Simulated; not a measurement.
**Energy profile**

The step: CH₄BBrFN ([CH3][NH][B]([F])[Br]) → CH₃BFN ([CH3][N][B][F]) + HBr; bonds formed: Br2–H5; bonds broken: B1–Br2, N3–H5 (atoms numbered as in the saddle structure below).

B1  (-0.572, -1.302, 0.115)
Br2  (1.855, -1.746, -1.438)
N3  (-0.090, -0.118, 0.033)
C4  (-0.231, 1.270, 0.367)
H5  (0.927, -0.566, -0.665)
F6  (-1.106, -2.452, 0.235)
H7  (0.637, 1.602, 0.939)
H8  (-1.129, 1.446, 0.959)
H9  (-0.289, 1.866, -0.545)
(Å)

Electronic energies by CCSD(T) at an estimated basis limit (MP2 extrapolated from triple and quadruple zeta, plus CCSD(T) − MP2 in triple zeta), on PBE0-D4/def2-TZVP structures; CH$_{4}$BBrFN, closed shell; no counterpoise correction. Program: an electronic-structure code. Basis: def2-TZVPP and def2-QZVPP. Cores are frozen in the correlated methods. Filled d shells of the heavier atoms are correlated. The def2 sets are not built for correlating such inner shells, so the correlated values are less sure here. Extrapolation: Hartree–Fock as exp(−7.88 √X), correlation as X^−2.97.

(1) Give the profile in kJ/mol, counted from the start structure. (To be estimated.)

T1 diagnostic: at most 0.013.

Results:

(1) Computed:
```tsv
point	kJ/mol
start structure	0.0
saddle	298.7
end structure	250.4
separated: CH$_{3}$BFN (linked as [CH3][N][B][F]; B1, N3, C4, F6, H7, H8, H9; singlet) + HBr (Br2, H5; singlet)	265.3
```

For scale, one of the runs: CCSD(T)/def2-TZVPP, 228 basis functions, launched by `dft run in.yaml --threads 8 --pin off --events-out ev --progress --plain --max-ram 19148MiB`. Time: 47 s of wall clock on 8 CPU threads of an Intel Xeon Platinum 8488C; the host was shared. Peak host memory: 4.3 GiB.
